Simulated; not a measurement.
Reactions of BH₄NSi, SMILES `B1N[SiH2]1`.

Computed with an electronic-structure code on PBE0-D4/def2-TZVP structures; ΔE is electronic, products minus reactants. CBS: MP2 limit from def2 TZ/QZ plus the TZ coupled-cluster correction, frozen cores. This one scheme is used for every species. Functionals use def2-TZVPP. def2 core potentials past Kr. For Sn outer-core shells are correlated without core-valence functions, which leaves a few kJ/mol of doubt a bond. Each species was taken in one conformer, which may not be the lowest.

```json
{"reaction": "`B1N[SiH2]1` + `OC(O)=CCl` → `ClB1N[SiH2]1` + `C=C(O)O`", "HF/CBS(def2) (eV)": "-1.54", "ωB97M-V (eV)": "-1.45", "CCSD/CBS(def2) (eV)": "-1.47"}
{"reaction": "`B1N[SiH2]1` + `[OH][Al]([SiH3])[SnH3]` → `OB1N[SiH2]1` + `[SiH3][AlH][SnH3]`", "HF/CBS(def2) (eV)": "0.38", "ωB97M-V (eV)": "0.44", "CCSD/CBS(def2) (eV)": "0.48"}
{"reaction": "`B1N[SiH2]1` + `OBB(F)[SiH3]` → `FB1N[SiH2]1` + `OBB[SiH3]`", "HF/CBS(def2) (eV)": "-0.04", "ωB97M-V (eV)": "0.03", "CCSD/CBS(def2) (eV)": "0.02"}
{"reaction": "`B1N[SiH2]1` + `C[SiH2][SiH]([AlH2])Cl` → `C[SiH2]B1N[SiH2]1` + `[AlH2][SiH2]Cl`", "HF/CBS(def2) (eV)": "0.05", "ωB97M-V (eV)": "0.11", "CCSD/CBS(def2) (eV)": "0.10"}
{"reaction": "`B1N[SiH2]1` + `C=C(CC)CC` → `CB1N[SiH2]1` + `C=C(C)CC`", "HF/CBS(def2) (eV)": "-0.55", "ωB97M-V (eV)": "-0.54", "CCSD/CBS(def2) (eV)": "-0.52"}
{"reaction": "`B1N[SiH2]1` + `C=N[SiH](N)[SiH3]` → `[SiH3][SiH]1BN1` + `C=N[SiH2]N`", "HF/CBS(def2) (eV)": "-0.11", "ωB97M-V (eV)": "-0.09", "CCSD/CBS(def2) (eV)": "-0.09"}
{"reaction": "`B1N[SiH2]1` + `NB(F)S` → `N[SiH]1BN1` + `FBS`", "HF/CBS(def2) (eV)": "0.48", "ωB97M-V (eV)": "0.49", "CCSD/CBS(def2) (eV)": "0.46"}
{"reaction": "`B1N[SiH2]1` + `C=[N][AlH][SH]` → `S[SiH]1BN1` + `C=[N][AlH2]`", "HF/CBS(def2) (eV)": "0.56", "ωB97M-V (eV)": "0.48", "CCSD/CBS(def2) (eV)": "0.51"}
```

Question: Give the CCSD(T)/CBS values in the same order. (Estimate.)

Answer: the program gave: -1.45, 0.50, 0.04, 0.11, -0.52, -0.09, 0.46, 0.50 eV.

Largest T1 diagnostic: 0.015, for `OBB(F)[SiH3]`.

Wall times of runs on species here (5 to 18 atoms): PBE0-D4/def2-TZVPP single point (25 runs), 0.65 to 9.5 s each on 2 to 4 threads, plus one NVIDIA H100 GPU for one of the runs; wB97M-V/def2-TZVPP single point (25 runs), 2.2 to 33 s each on 2 to 4 threads, plus one NVIDIA H100 GPU for one of the runs; PBE0-D4/def2-TZVP relaxation (25 runs), 3.8 s to 2.6 min each on 2 to 4 threads, plus one NVIDIA H100 GPU for one of the runs; PBE0-D4/def2-TZVP vibrational analysis (18 runs), 15 s to 3.6 min each on 2 to 4 threads. They ran on various AMD EPYC, Arm Neoverse and Intel Xeon processors (where recorded). Some hosts and some GPUs were shared, and the program was a development build.
